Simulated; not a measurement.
Values are calculated unless marked as measured or tabulated.
Coulomb parameter of the 5f shell of neutral neptunium in the model configuration [Rn] 5f3 6d1 7s2 7p1, as a second difference U = [E(n + 0.5) + E(n - 0.5) - 2 E(n)] / (0.5)^2 with all orbitals relaxed. "Bare": the charge of the atom changes with n. "Screened": the 7p shell takes up the change at fixed total charge, which measures U(5f,5f) + U(7p,7p) - 2 U(5f,7p). Level of theory: scalar-relativistic Kohn-Sham, LDA (Slater exchange, Perdew-Wang correlation), spin-unpolarised, spherical densities, finite nucleus; Fermi nuclear charge, rms radius 5.7436 fm (a radial shooting solver on a logarithmic mesh with Libxc functionals).

case                      configuration  E - E(n) (eV)
start              [Rn] 5f3 6d1 7s2 7p1          0.000
bare +0.5        [Rn] 5f3.5 6d1 7s2 7p1         -3.902
bare -0.5        [Rn] 5f2.5 6d1 7s2 7p1          6.572
screened +0.5  [Rn] 5f3.5 6d1 7s2 7p0.5         -3.454
screened -0.5  [Rn] 5f2.5 6d1 7s2 7p1.5          4.784

U(bare) = 10.683 eV, U(screened by 7p) = 5.322 eV, against the Slater integral F0(5f,5f) = 18.846 eV with frozen orbitals. The step up makes a negative ion, whose loosely bound charge lowers the bare value.

Timing: 5 timed runs behind this took 0.25 to 0.28 s of wall time each (median 0.26 s), on one thread (processor not recorded).
